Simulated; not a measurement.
Fl, configuration [Rn] 5f14 6d10 7s2 7p2 (a chosen configuration; the ground configuration is not known).

Method: Dirac Kohn-Sham, PBE, spin-unpolarised, spherical densities, point nucleus; open shells fill j = l - 1/2 first; computed with a radial shooting solver on a logarithmic mesh with Libxc functionals.

Energy parts (Ry):
| part | energy |
|---|---|
| total | -99923.1556 |
| kinetic | 150534.7565 |
| electron-nucleus | -284274.9778 |
| Hartree | 35285.1805 |
| exchange-correlation | -1468.1148 |

Orbitals (lengths in bohr, moments of r in powers of bohr; r(max) is where P^2 peaks; r(90%) holds 90 % of the orbital's charge):
| orbital | occ. | eigenvalue (Ry) | <r^4> | r(max) | <r^2> | r(90%) | small-component weight |
|---|---|---|---|---|---|---|---|
| 1s1/2 | 2 | -14918.28 | 5.371e-08 | 0.004909 | 0.0001293 | 0.0180 | 2.20e-01 |
| 2s1/2 | 2 | -3060.256 | 6.359e-06 | 0.03308 | 0.001835 | 0.0626 | 5.45e-02 |
| 2p1/2 | 2 | -2962.850 | 3.332e-06 | 0.02136 | 0.001181 | 0.0527 | 5.46e-02 |
| 2p3/2 | 4 | -2072.961 | 0.00001082 | 0.03385 | 0.002336 | 0.0713 | 4.03e-02 |
| 3s1/2 | 2 | -822.4362 | 0.0002323 | 0.09591 | 0.01225 | 0.153 | 1.91e-02 |
| 3p1/2 | 2 | -779.9826 | 0.0001889 | 0.08736 | 0.01074 | 0.146 | 1.90e-02 |
| 3p3/2 | 4 | -563.9047 | 0.0004407 | 0.1115 | 0.01675 | 0.180 | 1.48e-02 |
| 3d3/2 | 4 | -506.1137 | 0.0002638 | 0.08414 | 0.01223 | 0.159 | 1.47e-02 |
| 3d5/2 | 6 | -470.4374 | 0.0003249 | 0.08992 | 0.01373 | 0.167 | 1.38e-02 |
| 4s1/2 | 2 | -236.8913 | 0.004369 | 0.2129 | 0.05522 | 0.317 | 7.46e-03 |
| 4p1/2 | 2 | -217.0227 | 0.004239 | 0.2078 | 0.05376 | 0.315 | 7.34e-03 |
| 4p3/2 | 4 | -155.0940 | 0.008749 | 0.2518 | 0.07784 | 0.377 | 5.71e-03 |
| 4d3/2 | 4 | -126.8758 | 0.008226 | 0.2378 | 0.07362 | 0.373 | 5.47e-03 |
| 4d5/2 | 6 | -117.1804 | 0.009739 | 0.2489 | 0.08034 | 0.389 | 5.15e-03 |
| 4f5/2 | 6 | -80.20035 | 0.007851 | 0.2029 | 0.06835 | 0.370 | 4.79e-03 |
| 4f7/2 | 8 | -77.33162 | 0.008490 | 0.2075 | 0.07128 | 0.377 | 4.66e-03 |
| 5s1/2 | 2 | -62.49985 | 0.06260 | 0.4236 | 0.2125 | 0.613 | 2.85e-03 |
| 5p1/2 | 2 | -53.75874 | 0.06869 | 0.4282 | 0.2210 | 0.628 | 2.73e-03 |
| 5p3/2 | 4 | -35.81394 | 0.1400 | 0.5102 | 0.3158 | 0.750 | 2.06e-03 |
| 5d3/2 | 4 | -23.86158 | 0.1821 | 0.5257 | 0.3535 | 0.804 | 1.82e-03 |
| 5d5/2 | 6 | -21.38031 | 0.2172 | 0.5481 | 0.3860 | 0.840 | 1.69e-03 |
| 6s1/2 | 2 | -11.78322 | 1.041 | 0.8332 | 0.8640 | 1.24 | 8.77e-04 |
| 6p1/2 | 2 | -8.60879 | 1.383 | 0.8745 | 0.9854 | 1.33 | 7.71e-04 |
| 5f5/2 | 6 | -7.20698 | 0.4359 | 0.5843 | 0.5157 | 1.000 | 1.26e-03 |
| 5f7/2 | 8 | -6.66620 | 0.4806 | 0.5963 | 0.5405 | 1.02 | 1.21e-03 |
| 6p3/2 | 4 | -4.71071 | 3.387 | 1.067 | 1.528 | 1.66 | 5.08e-04 |
| 6d3/2 | 4 | -1.24296 | 11.19 | 1.259 | 2.585 | 2.23 | 3.07e-04 |
| 7s1/2 | 2 | -0.98985 | 46.00 | 1.892 | 5.443 | 3.20 | 1.41e-04 |
| 6d5/2 | 6 | -0.93096 | 16.01 | 1.336 | 3.040 | 2.44 | 2.63e-04 |
| 7p1/2 | 2 | -0.36105 | 150.9 | 2.247 | 9.239 | 4.29 | 8.16e-05 |
| 7p3/2 | 0 | -0.10134 | 1078 | 3.292 | 23.55 | 7.01 | 2.87e-05 |

The highest occupied level is 7p1/2 at -4.912 eV. The density falls to 0.001 e/bohr^3 at r = 4.45 bohr. Summed over all electrons, <r^2> = 83.58 bohr^2, which gives a Langevin (diamagnetic) susceptibility term of -66.2 x 10^-6 cm^3/mol.

The run behind this took 0.26 s of wall time on one thread (processor not recorded).
